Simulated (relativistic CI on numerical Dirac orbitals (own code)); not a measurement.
# Level scheme of Es57+

Method of calculation: Dirac-Coulomb-Breit CI, orbitals from a KLI potential per configuration, a model potential for QED, unscaled Slater integrals (own radial code, finite nucleus).

CI space (outside the closed core [Ar] 3d10): 4s²4p⁶4d⁶, 4s²4p⁶4d⁵4f, 4s²4p⁵4d⁷, 4s²4p⁴4d⁸, 4s4p⁶4d⁷, 4s4p⁶4d⁶4f, 4p⁶4d⁸, 4s²4p⁶4d⁵5s, 4s4p⁵4d⁸, 4s²4p⁶4d⁵5d, 4s²4p⁴4d⁷5s, 4s²4p⁶4d⁴5s², 4s²4p⁶4d⁵6s, 4s4p⁶4d⁶5s, 4p⁶4d⁷5s, 4s4p⁶4d⁵5s². Levels of other configurations are missing.

| No. | Configuration | Term | J | E (eV) | % | Landé g | Lifetime (s) | jj configuration (%) |
| --- | --- | --- | --- | --- | --- | --- | --- | --- |
| 41 | 4s²4p⁶4d⁵4f | ³F° | 4 | 334.982 | 24 | 1.179 | 3.93e-11 | 4d5/2 4f7/2 (88) |
| 42 | 4s²4p⁶4d⁵4f | ³H° | 6 | 336.748 | 22 | 1.204 | 1.76e-10 | 4d5/2 4f7/2 (71) |
| 43 | 4s²4p⁶4d⁵4f | ³D° | 2 | 337.694 | 17 | 1.209 | 6.20e-11 | 4d5/2 4f7/2 (70) |
| 44 | 4s²4p⁵4d⁷ | ³G° | 5 | 339.299 | 26 | 1.191 | 1.70e-11 | 4p3/2^3 4d5/2^3 (56) |
| 45 | 4s²4p⁵4d⁷ | ³D° | 3 | 341.541 | 27 | 1.201 | 2.42e-11 | 4p3/2^3 4d5/2^3 (57) |
| 46 | 4s²4p⁵4d⁷ | ⁵G° | 6 | 343.745 | 42 | 1.228 | 5.56e-11 | 4p3/2^3 4d5/2^3 (71) |
| 47 | 4s²4p⁵4d⁷ | ³P° | 0 | 346.584 | 58 |  | 3.98e-11 | 4p3/2^3 4d5/2^3 (97) |
| 48 | 4s²4p⁵4d⁷ | ³D° | 3 | 354.767 | 23 | 1.175 | 3.00e-12 | 4d5/2 4f7/2 (45) |
| 49 | 4s²4p⁵4d⁷ | ³G° | 5 | 354.862 | 17 | 1.156 | 1.72e-12 | 4d5/2 4f7/2 (40) |
| 50 | 4s²4p⁶4d⁵4f | ³D° | 1 | 357.522 | 25 | 1.063 | 5.52e-12 | 4d5/2 4f7/2 (80) |
| 51 | 4s²4p⁵4d⁷ | ³F° | 4 | 358.355 | 50 | 1.256 | 1.01e-11 | 4p3/2^3 4d5/2^3 (90) |
| 52 | 4s²4p⁵4d⁷ | ³P° | 2 | 358.693 | 32 | 1.240 | 2.01e-11 | 4p3/2^3 4d5/2^3 (92) |
| 53 | 4s²4p⁵4d⁷ | ³F° | 4 | 362.019 | 29 | 1.200 | 2.18e-12 | 4p3/2^3 4d5/2^3 (68) |
| 54 | 4s²4p⁵4d⁷ | ³P° | 2 | 363.938 | 20 | 1.207 | 1.77e-12 | 4p3/2^3 4d5/2^3 (58) |
| 55 | 4s²4p⁵4d⁷ | ³D° | 3 | 364.462 | 26 | 1.255 | 1.83e-12 | 4p3/2^3 4d5/2^3 (64) |
| 56 | 4s²4p⁵4d⁷ | ³D° | 3 | 368.360 | 43 | 1.210 | 4.01e-12 | 4p3/2^3 4d5/2^3 (84) |
| 57 | 4s²4p⁵4d⁷ | ³P° | 1 | 369.079 | 19 | 1.313 | 2.31e-12 | 4p3/2^3 4d5/2^3 (61) |
| 58 | 4s²4p⁵4d⁷ | ¹P° | 1 | 377.833 | 22 | 0.965 | 2.40e-12 | 4p3/2^3 4d5/2^3 (64) |
| 59 | 4s²4p⁶4d⁵4f | ⁵I° | 4 | 381.925 | 20 | 1.048 | 2.24e-10 | 4d3/2^3 4d5/2^2 4f5/2 (97) |
| 60 | 4s²4p⁶4d⁵4f | ³G° | 3 | 382.827 | 21 | 1.055 | 6.75e-11 | 4d3/2^3 4d5/2^2 4f5/2 (96) |
| 61 | 4s²4p⁶4d⁵4f | ⁷F° | 2 | 384.248 | 23 | 1.042 | 4.34e-11 | 4d3/2^3 4d5/2^2 4f5/2 (95) |
| 62 | 4s²4p⁶4d⁵4f | ⁷F° | 0 | 385.562 | 29 |  | 1.54e-10 | 4d3/2^3 4d5/2^2 4f5/2 (94) |
| 63 | 4s²4p⁶4d⁵4f | ³D° | 1 | 385.680 | 26 | 0.933 | 1.27e-11 | 4d3/2^3 4d5/2^2 4f5/2 (89) |
| 64 | 4s²4p⁶4d⁵4f | ⁵I° | 5 | 386.098 | 24 | 1.003 | 1.56e-10 | 4d3/2^3 4d5/2^2 4f5/2 (98) |
| 65 | 4s²4p⁶4d⁵4f | ³K° | 6 | 386.219 | 29 | 0.994 | 2.62e-10 | 4d3/2^3 4d5/2^2 4f5/2 (98) |
| 66 | 4s²4p⁶4d⁵4f | ³I° | 5 | 387.295 | 19 | 1.084 | 2.63e-10 | 4d3/2^3 4d5/2^2 4f5/2 (96) |
| 67 | 4s²4p⁶4d⁵4f | ⁵H° | 3 | 387.949 | 22 | 0.939 | 2.42e-11 | 4d3/2^3 4d5/2^2 4f5/2 (96) |
| 68 | 4s²4p⁶4d⁵4f | ³G° | 4 | 388.660 | 20 | 1.073 | 7.91e-11 | 4d3/2^3 4d5/2^2 4f5/2 (98) |
| 69 | 4s²4p⁶4d⁵4f | ⁵G° | 2 | 388.808 | 46 | 0.745 | 3.59e-10 | 4d3/2^3 4d5/2^2 4f5/2 (97) |
| 70 | 4s²4p⁶4d⁵4f | ³K° | 7 | 389.441 | 31 | 1.030 | 2.17e-09 | 4d3/2^3 4d5/2^2 4f5/2 (96) |
| 71 | 4s²4p⁶4d⁵4f | ³F° | 3 | 390.774 | 24 | 1.049 | 1.34e-10 | 4d3/2^3 4d5/2^2 4f5/2 (98) |
| 72 | 4s²4p⁶4d⁵4f | ¹I° | 6 | 392.949 | 19 | 1.012 | 1.47e-09 | 4d3/2^3 4d5/2^2 4f5/2 (96) |
| 73 | 4s²4p⁶4d⁵4f | ³L° | 8 | 393.192 | 26 | 1.020 | 6.60e-04 | 4d3/2^3 4d5/2^2 4f5/2 (98) |
| 74 | 4s²4p⁶4d⁵4f | ³F° | 2 | 393.314 | 22 | 1.175 | 1.98e-10 | 4d3/2^3 4d5/2^2 4f5/2 (97) |
| 75 | 4s²4p⁶4d⁵4f | ³H° | 5 | 393.708 | 25 | 1.007 | 7.76e-11 | 4d3/2^3 4d5/2^2 4f5/2 (97) |
| 76 | 4s²4p⁶4d⁵4f | ³H° | 4 | 393.848 | 33 | 0.950 | 1.62e-10 | 4d3/2^3 4d5/2^2 4f5/2 (97) |
| 77 | 4s²4p⁶4d⁵4f | ³H° | 6 | 394.865 | 34 | 1.088 | 3.76e-09 | 4d3/2^3 4d5/2^2 4f5/2 (94) |
| 78 | 4s²4p⁶4d⁵4f | ³G° | 4 | 395.716 | 19 | 1.026 | 8.71e-11 | 4d3/2^3 4d5/2^2 4f5/2 (96) |
| 79 | 4s²4p⁶4d⁵4f | ³P° | 0 | 395.821 | 62 |  | 4.62e-09 | 4d3/2^3 4d5/2^2 4f5/2 (97) |
| 80 | 4s²4p⁶4d⁵4f | ³P° | 1 | 396.358 | 29 | 1.195 | 3.99e-11 | 4d3/2^3 4d5/2^2 4f5/2 (96) |
| 81 | 4s²4p⁶4d⁵4f | ³F° | 2 | 398.178 | 25 | 1.137 | 5.35e-11 | 4d3/2^3 4d5/2^2 4f5/2 (96) |
| 82 | 4s²4p⁶4d⁵4f | ³G° | 3 | 399.817 | 22 | 1.046 | 8.57e-11 | 4d3/2^3 4d5/2^2 4f5/2 (96) |
| 83 | 4s²4p⁶4d⁵4f | ³H° | 4 | 400.963 | 34 | 0.976 | 1.54e-10 | 4d3/2^3 4d5/2^2 4f5/2 (95) |
| 84 | 4s²4p⁶4d⁵4f | ⁵F° | 1 | 401.675 | 38 | 0.562 | 3.70e-11 | 4d3/2^3 4d5/2^2 4f5/2 (94) |
| 85 | 4s²4p⁶4d⁵4f | ³H° | 5 | 401.712 | 27 | 1.035 | 2.33e-10 | 4d3/2^3 4d5/2^2 4f5/2 (92) |

Energies count from the lowest computed level; ° marks odd parity; lifetimes are radiative, by E1, M1, E2, M2 decay to levels of this space only. Filled j subshells are mostly left out of the jj labels.

The mean weight of the leading LS term, summed over parents, in these 45 levels is 28 %, and that of the leading jj configuration (from the same eigenvectors) 85 %, so jj coupling describes them better and the LS labels are nominal.

At this charge energies of transitions that change n are usually good to better than 1 %, and those within a shell (Δn = 0) to a few per cent.

LS names give the leading component of a level, which can be under half, so a name can repeat, a term be missing and a line seem to break the LS rules.

Run time: the calculation behind this needed 2.8 s of wall time on one thread (processor not recorded).
